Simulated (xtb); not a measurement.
C₆H₄Cl, charge +1, singlet, geometry from GFN2-xTB (a state made from the parent by changing its charge), atoms displaced at random by about 0.02 Å a coordinate. Base run: GFN1-xTB run with xtb.

The xtb input:
```
$ xtb mol.xyz --gfn 1 --chrg 1 --opt --json

# file mol.xyz
11

Cl     2.20134233    -0.55023814    -0.07697815
C      0.52760662    -0.24296837    -0.01356858
C     -0.49953335    -0.97573677    -0.00227126
C     -1.83288526    -0.80079286     0.04053243
C     -2.24315697     0.55807885     0.06066299
C     -1.25454011     1.48699232     0.04365649
C      0.10121382     1.11865194     0.00941510
H     -2.58233700    -1.58920800     0.09286399
H     -3.27649555     0.75170961     0.08912546
H     -1.48643104     2.52358585     0.04390388
H      0.88817247     1.90664556     0.02182763
```

Each row names what was changed in the base input (with any setting that the change needs).

```csv
change,ΔE vs base (mEh),optimiser steps
base,0.000,9
engine = lbfgs,0.000,-
engine = inertial,0.009,-
opt level = tight,0.000,10
opt level = vtight,0.000,11
alpb = water,-73.717,8
alpb = benzene,-66.150,9
opt level = sloppy,0.039,5
opt level = loose,0.013,6
opt level = lax,0.005,7
```
